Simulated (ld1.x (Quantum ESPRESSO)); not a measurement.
Plane-wave convergence, TM potential for hafnium

ld1.x (Quantum ESPRESSO) 7.5 input, shortened:

```
&input
   title='Hf', zed=72., rel=1, dft='PBESOL', iswitch=3,
   config='[Xe] 4f14 5d2 5f-2 6s0 6p0'
 /
 &inputp
   pseudotype=2, tm=.true., lloc=0,
   nlcc=.false.
 /
4
5P  2  1   6.00   0.00  1.65  1.65  0.0
5D  3  2   2.00   0.00  2.85  2.85  0.0
5F  4  3  -2.00   0.10  2.95  2.95  0.0
6S  1  0   0.00   0.00  2.20  2.20  0.0
 &test
   configts(1)='5p6 5d2 6s0 6p0'
 /
```

The pseudo-atom Hamiltonian at the reference potential is diagonalised in spherical Bessel functions j_l(qr) that vanish at 20 bohr, with q² up to the cutoff. All-electron valence levels (Ry): 5p -3.7224, 6p -0.8710, 5d -1.2269, 6s -1.2784.

**Question.** How do the lowest levels (Ry) of each channel move with the cutoff, and are there ghosts?

**Answer.**

| cutoff (Ry) | p #1 | p #2 | d #1 | f #1 | f #2 | s #1 | s #2 | Σ f·Δε (mRy) |
| --- | --- | --- | --- | --- | --- | --- | --- | --- |
| 8 | -3.2242 | -0.7917 | -0.9921 | -0.3124 | -0.1732 | -1.2514 | -0.5034 | 3458.7 |
| 15 | -3.6861 | -0.8094 | -1.1967 | -0.3134 | -0.1740 | -1.2747 | -0.5133 | 278.3 |
| 30 | -3.7076 | -0.8095 | -1.2269 | -0.3135 | -0.1741 | -1.2777 | -0.5145 | 88.6 |
| 45 | -3.7213 | -0.8097 | -1.2269 | -0.3135 | -0.1741 | -1.2781 | -0.5146 | 6.7 |
| 70 | -3.7219 | -0.8097 | -1.2269 | -0.3135 | -0.1741 | -1.2784 | -0.5147 | 2.6 |
| 100 | -3.7224 | -0.8098 | -1.2269 | -0.3135 | -0.1741 | -1.2784 | -0.5147 | 0.2 |
| 400 | -3.7224 | -0.8098 | -1.2269 | -0.3135 | -0.1741 | -1.2784 | -0.5147 | 0.0 |

Result: no extra level below or beside the all-electron valence levels (p, d, f, s tested); 10 mRy is reached at 45 Ry and 1 mRy at 80 Ry.

Its largest configuration-test error is -781 meV.

The calculation behind this took 6.7 s of wall time on one thread (processor not recorded).
